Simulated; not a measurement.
# Ligand exchange: C2H3BrO + KNH2 → C2H5NO + KBr

Gas-phase species: C2H3BrO `CC(=O)Br`, singlet; KNH2 `[NH2][K]`, singlet; C2H5NO (acetamide) `CC(N)=O`, singlet; KBr, singlet. The partners trade Br for NH2: C–Br and K–NH2 bonds give way to C–NH2 and K–Br.

Shapes, held fixed at every level: PBE0-D4/def2-TZVP. Flexible molecules stand in one conformer, not always the lowest. Programs: an electronic-structure code. The zero-point and thermal change to 298 K, harmonic and unscaled (PBE0-D4/def2-TZVP), is +12.9 kJ/mol.

| level | kind | ΔH(298 K) (kJ/mol) | less CCSD(T)/def2-TZVPP |
| --- | --- | --- | --- |
| HF/def2-TZVPP | Hartree–Fock | -352.2 | -67.8 |
| SPW92/def2-TZVPP | LDA | -281.9 | +2.5 |
| B3LYP-D4/def2-TZVPP | global hybrid | -283.5 | +0.9 |
| BHLYP-D4/def2-TZVPP | global hybrid | -314.8 | -30.4 |
| wB97M-V/def2-TZVPP | range-separated hybrid | -293.9 | -9.5 |
| B2PLYP/def2-TZVPP | double hybrid | -285.6 | -1.2 |
| CCSD(T)/def2-SVP | coupled cluster or CI | -317.8 | -33.4 |
| CCSD(T)/def2-TZVPP | coupled cluster or CI | -284.4 | 0.0 |

The highest level, CCSD(T)/def2-TZVPP, gives ΔH(298 K) = -284.4 kJ/mol; the levels span -352.2 to -281.9. The column of differences is taken from that level and isn't an error. No measured value is set beside it here. Relativity is left out for Br. Outer-core shells of Br, K are correlated, in sets that cover them unevenly.

Run times: 32 timed runs behind this (inputs of 2 to 9 atoms) needed 0.6 to 54 s of wall time each (median 2.2 s), on 2 to 4 threads of Arm Neoverse V1 or Intel Xeon Platinum 8375C (where recorded). Among them: CCSD(T)/def2-SVP single point (4 runs), 0.6 to 2.7 s each; PBE0-D4/def2-TZVP vibrational analysis (4 runs), 13 to 54 s each. This isn't a like-for-like benchmark. Some hosts were shared with other jobs. The program was a development build.
